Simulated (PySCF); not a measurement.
# Telling isomers of C7H9OP apart by NMR

- shielding tensors at PBE0/pcSseg-1 (GIAO)
- geometry from GFN2-xTB
- program: PySCF
- one computed conformer, one averaged value for each set of equivalent atoms, isolated molecule, non-relativistic Hamiltonian

Chemical shifts δ = σref − σ; TMS for ¹H (σ = 31.72 ppm) and ¹³C (σ = 186.93 ppm), all at this level. Splittings of carbon signals by F and P are missing where no couplings were computed. Where no couplings were computed, multiplicities follow the n + 1 count of equivalent neighbours, and m marks all less simple cases (inequivalent or close neighbours, rings, F or P nearby). Shifts are as computed. Against solution values, carbons near 30 ppm lie about +3 ppm off and those near 130 ppm about +5 ppm. Of 1211 compounds with measured shifts, 218 miss one by over three times the rms of a fit or turn the order of signals round; such compounds aren't used in these exercises.

(1) Tabulate the signals of `COc1cpccc1C`, `C[P@@H](=O)c1ccccc1`, `Cc1oc(C2CC2)cp1`, `Cc1occ(C2CC2)p1` and their relative energies.

(2) What is the quickest way to tell COc1cpccc1C from Cc1oc(C2CC2)cp1?

(3) What is the quickest way to tell Cc1oc(C2CC2)cp1 from Cc1occ(C2CC2)p1?

(4) What is the quickest way to tell C[P@@H](=O)c1ccccc1 from Cc1occ(C2CC2)p1?

## Answers

(1) 
| SMILES | carbon types | δC | δH | E rel. (kcal/mol) |
| --- | --- | --- | --- | --- |
| COc1cpccc1C | 2×C 3×CH 2×CH3 | 166.8, 157.4, 142.0, 136.3, 135.4, 55.4, 23.0 | 8.72 (m, 1H), 8.10 (m, 1H), 7.97 (m, 1H), 4.08 (s, 3H), 2.46 (s, 3H) | 22.7 |
| C[P@@H](=O)c1ccccc1 | 1×C 5×CH 1×CH3 | 140.0, 137.3, 135.2, 133.9, 21.8 | 7.98 (m, 1H), 7.93 (m, 2H), 7.79 (m, 1H), 7.78 (m, 2H), 1.47 (m, 3H) | 0.0 |
| Cc1oc(C2CC2)cp1 | 2×C 2×CH 2×CH2 1×CH3 | 202.0, 168.9, 125.3, 21.7, 15.7, 10.8 | 6.81 (m, 1H), 2.70 (m, 3H), 1.99 (m, 1H), 0.96 (m, 2H), 0.91 (m, 2H) | 37.5 |
| Cc1occ(C2CC2)p1 | 2×C 2×CH 2×CH2 1×CH3 | 205.4, 159.2, 148.3, 22.2, 16.1, 13.2 | 7.99 (m, 1H), 2.76 (m, 3H), 1.82 (m, 1H), 1.11 (m, 2H), 0.66 (m, 2H) | 40.8 |

Energies are electronic energies at PBE0/pcSseg-1 on these geometries, without zero-point or thermal terms, each for the one conformer computed, which needn't be the lowest.

(2) Count the carbon signals: 7 against 6. The first has a methyl carbon bonded to O (CH3) at 55.4 ppm, the second a three-membered-ring carbon (CH) at 15.7 ppm. Their most deshielded carbons lie at 166.8 and 202.0 ppm. In the proton spectra the most deshielded non-exchanging signals are 8.72 (m, 1H) and 6.81 (m, 1H).

(3) Both give the same number of carbon signals, with the same numbers of each carbon type, so the positions decide. The first has an aromatic CH at 125.3 ppm, the second an aromatic CH next to the ring oxygen at 148.3 ppm. Their most deshielded carbons lie at 202.0 and 205.4 ppm. In the proton spectra the most deshielded non-exchanging signals are 6.81 (m, 1H) and 7.99 (m, 1H).

(4) Count the carbon signals: 5 against 6. The first has a substituted aromatic carbon (C) at 140.0 ppm, the second a substituted aromatic carbon next to the ring oxygen (C) at 205.4 ppm.

Time and hardware: 4 timed runs behind this (PBE0/pcSseg-1 NMR shielding; inputs of 18 atoms) took 29 s to 2.2 min of wall time each, on one thread of various Arm Neoverse and Intel Xeon processors (where recorded). Some hosts were shared with other jobs, which can slow a run.
